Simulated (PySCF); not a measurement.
CF₃O₂S, SMILES O=[S](=O)C(F)(F)F (connectivity only; charge and spin as stated), charge -1, multiplicity 1. Atoms are numbered in the order given.

```xyz
7

O      1.4963    -0.2811     1.2735
S      1.0774     0.4394     0.0000
O      1.4963    -0.2811    -1.2735
C     -0.8381    -0.0012     0.0000
F     -1.0838    -1.3229     0.0000
F     -1.4665     0.5211    -1.0860
F     -1.4665     0.5211     1.0860
```
Charge -1, spin multiplicity 1.

The structure is a stationary point at B3LYP-D3(BJ)/def2-SVPD. The multiplicity is an assumed one; no other spin state was optimised. The isomer is the one that the SMILES or the coordinates give; other isomers of the formula were not compared.

Calculation: HF/def2-SVPD in PySCF.

Mulliken values depend strongly on the basis, most of all with diffuse functions as here. ESP charges are fitted to the potential on shells at 1.4 to 2.0 van der Waals radii. Atomic charges (e):

```json
[
 {"atom": "O1", "meta-Löwdin": "-0.99", "Mulliken": "-0.99", "IAO": "-1.05", "ESP fit": "-0.53"},
 {"atom": "S2", "meta-Löwdin": "1.28", "Mulliken": "1.03", "IAO": "1.43", "ESP fit": "0.23"},
 {"atom": "O3", "meta-Löwdin": "-0.99", "Mulliken": "-0.99", "IAO": "-1.05", "ESP fit": "-0.53"},
 {"atom": "C4", "meta-Löwdin": "0.71", "Mulliken": "1.95", "IAO": "0.71", "ESP fit": "0.40"},
 {"atom": "F5", "meta-Löwdin": "-0.32", "Mulliken": "-0.64", "IAO": "-0.33", "ESP fit": "-0.15"},
 {"atom": "F6", "meta-Löwdin": "-0.34", "Mulliken": "-0.68", "IAO": "-0.35", "ESP fit": "-0.21"},
 {"atom": "F7", "meta-Löwdin": "-0.34", "Mulliken": "-0.68", "IAO": "-0.35", "ESP fit": "-0.21"}
]
```
